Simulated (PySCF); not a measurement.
How methods differ on the ionisation energy of Po

Po [Xe] 4f14 5d10 6s2 6p4 [6p1/2^2 6p3/2^2, M_J = 2] → Po⁺ [Xe] 4f14 5d10 6s2 6p3 [6p1/2^2 6p3/2^1, M_J = 3/2], as a difference of total energies. Computed with PySCF 2.14 in x2c-TZVPall-2c with one added diffuse shell each of s, p, d, f type (12s12p10d4f, 126 functions), with the two-component X2C-1e Hamiltonian. Correlated levels: [Kr] 4d10 4f14 frozen; the 24 highest virtual spinors dropped. "Screened" scales the spin-orbit matrix elements by Boettger's factors to mimic the two-electron term; Breit and QED terms are absent.

| method | ionisation energy (eV) |
| --- | --- |
| GHF (spin-free) | 7.169 |
| GMP2 (spin-free) | 8.029 |
| GHF (screened spin-orbit) | 7.569 |
| GMP2 (screened spin-orbit) | 8.276 |

How much does correlation contribute at GMP2 (screened spin-orbit)?

8.276 − (7.569) = 0.707 eV, measured against GHF (screened spin-orbit).

The spin-free rows relax to the high-spin LS determinant and lack the spin-orbit shift.

Errors of the correlated levels include the incompleteness of this basis and the frozen core.

The labels give the starting determinants; with spin-orbit coupling the two ends relaxed to ⟨J²⟩ = 6.03, ⟨L²⟩ = 3.00, ⟨S²⟩ = 1.89 and ⟨J²⟩ = 3.78, ⟨L²⟩ = 1.12, ⟨S²⟩ = 2.92.

For comparison: 8.418 eV (measured; NIST Atomic Spectra Database, ionization energies).
